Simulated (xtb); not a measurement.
C₄H₆BNO, SMILES CC1=CB(O)C=N1. All values are semi-empirical tight-binding results from xtb (GFN2-xTB unless named), good for trends rather than for accurate numbers. Geometry optimised at GFN2-xTB. This is a generated structure with no PubChem entry under its InChIKey; it may be hypothetical. Other conformers were not sampled.

Optimised geometry:

```xyz
13

C      2.5271    -0.1083    -0.1938
C      1.0493    -0.0371    -0.0850
C      0.1801    -0.9039     0.4567
B     -1.2387    -0.2688     0.2636
O     -2.4686    -0.6471     0.5850
C     -0.8187     1.0917    -0.4918
N      0.4440     1.1419    -0.6440
H      2.9704     0.7436     0.3205
H      2.9084    -1.0319     0.2335
H      2.8175    -0.0404    -1.2413
H      0.4975    -1.8276     0.9105
H     -2.5761    -1.4854     1.0365
H     -1.4100     1.9145    -0.8657
```
Charge 0, spin multiplicity 1.

```json
{
  "point_group_as_xtb_finds_it": "Cs",
  "orbital_gap": "1.63 eV",
  "dipole_moment": "3.03 D",
  "zero_point_energy": "61.0 kcal/mol",
  "G − E(el) at 298.15 K (modified RRHO)": "41.5 kcal/mol",
  "static polarisability (D4 model)": "67.5 bohr³",
  "solvation energy, GFN2-xTB/ALPB(water)": "-7.3 kcal/mol",
  "solvation energy, GFN2-xTB/ALPB(dmf)": "-10.1 kcal/mol"
}
```

Problem. Give the IR lines (harmonic; lines under 4 % of the strongest left out, lines within 3 cm⁻¹ merged). (The exact figures need the calculation; the answer reports its results.)

Solution. ν (cm⁻¹): 574 (w), 667 (m), 912 (m), 1076 (m), 1116 (m), 1253 (w), 1384 (w), 1408 (vs), 1464 (w), 1623 (w), 1661 (m), 3045 (w), 3074 (w), 3106 (w), 3581 (w) (against the strongest line: vs over 80 %, s over 45 %, m over 15 %, w over 4 %, vw less)

Problem. Give the atomic charges and the Wiberg bond orders between heavy atoms. (Estimate from the structure and the level; the computed values follow.)

Solution. charges (e) C1 -0.11, C2 0.08, C3 -0.18, B4 0.34, O5 -0.41, C6 -0.01, N7 -0.24, H8 0.06, H9 0.04, H10 0.06, H11 0.02, H12 0.31, H13 0.04. Bond orders C1–C2 1.04, C2–C3 1.80, C3–B4 1.00, B4–O5 1.31, B4–C6 0.92, C2–N7 1.02, C6–N7 1.91.
